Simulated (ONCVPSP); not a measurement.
**Cf, ONCV: configuration errors across variants**

californium, optimised norm-conserving Vanderbilt (ONCV), made with ONCVPSP 4.0.1 (PW91, scalar-relativistic). Core [Xe] 4f14 5d10, reference 5f9 6s2 6p6 6d1 7s2. Waves: 6s+7s: rc 2.05 bohr, ncon 4, nbas 7, qcut 4.9 1/bohr, 2 projectors; 6p: rc 2.05 bohr, ncon 4, nbas 8, qcut 7.2 1/bohr, 2 projectors, debl 2.8 Ha; 6d: rc 2.35 bohr, ncon 4, nbas 7, qcut 4.1 1/bohr, 2 projectors, debl 2.5 Ha; 5f: rc 1.50 bohr, ncon 3, nbas 8, qcut 12.9 1/bohr, 1 projector. Local part: polynomial inside 1.15 bohr (lpopt 5, dvloc0 0 Ha). Core correction: Teter function, fcfact 4.75, rcfact 1.75.

All-electron excitation energies from the reference (eV): (1) 5f10 6s2 6p6 6d0 7s2 -4.950; (2) 5f10 6s2 6p6 6d0 7s1 1.685; (3) 5f10 6s2 6p6 6d0 7s0 14.062; (4) 5f10 6s2 6p6 6d0 7s1.5 -2.303.

1 further variants failed, have other tests or too few solved ones, and are left out.

A true bound ghost makes a file unfit for plane-wave use even where its test errors are small: the radial tests pick states by their node count and pass the ghost by.

Errors AE − PS in meV (a dash: test not solved or not reliable):

```tsv
change	(1)	(2)	(3)	(4)	bound ghosts	GHOST(+) flags above zero
base	-86	-88	-97	-86	s	p, d
all radii but the core radius scaled by about 0.91 (s 1.86, p 1.86, d 2.14, f 1.36 bohr); local potential polynomial inside 1.04 bohr (lpopt 5, dvloc0 0 Ha)	-101	-106	-120	-103	s, p	d
all radii but the core radius scaled by about 1.06 (s 2.18, p 2.18, d 2.50, f 1.60 bohr); local potential polynomial inside 1.22 bohr (lpopt 5, dvloc0 0 Ha)	-77	-77	-83	-77	s	p, d
all radii but the core radius scaled by about 1.11 (s 2.28, p 2.28, d 2.60, f 1.66 bohr); local potential polynomial inside 1.28 bohr (lpopt 5, dvloc0 0 Ha)	-56	-57	-66	-56	s	p, d
all radii but the core radius scaled by about 1.18 (s 2.42, p 2.42, d 2.76, f 1.76 bohr); local potential polynomial inside 1.36 bohr (lpopt 5, dvloc0 0 Ha)	-55	-51	-54	-53	s	p
all radii but the core radius scaled by about 1.26 (s 2.58, p 2.58, d 2.94, f 1.88 bohr); local potential polynomial inside 1.44 bohr (lpopt 5, dvloc0 0 Ha)	-37	-37	-44	-37	none	s, p
all radii but the core radius scaled by about 1.31 (s 2.68, p 2.68, d 3.08, f 1.96 bohr); local potential polynomial inside 1.50 bohr (lpopt 5, dvloc0 0 Ha)	-30	-28	-31	-29	none	s
```

Give the same row for: all radii but the core radius scaled by about 0.85 (s 1.74, p 1.74, d 2.00, f 1.28 bohr); local potential polynomial inside 0.98 bohr (lpopt 5, dvloc0 0 Ha).

-100, -107, -125, -103; bound ghosts: s, p; GHOST(+) flags above zero: d.

Timing: 8 timed runs behind this needed 7.8 to 10 s of wall time each (median 8.8 s), on one thread (processor not recorded).
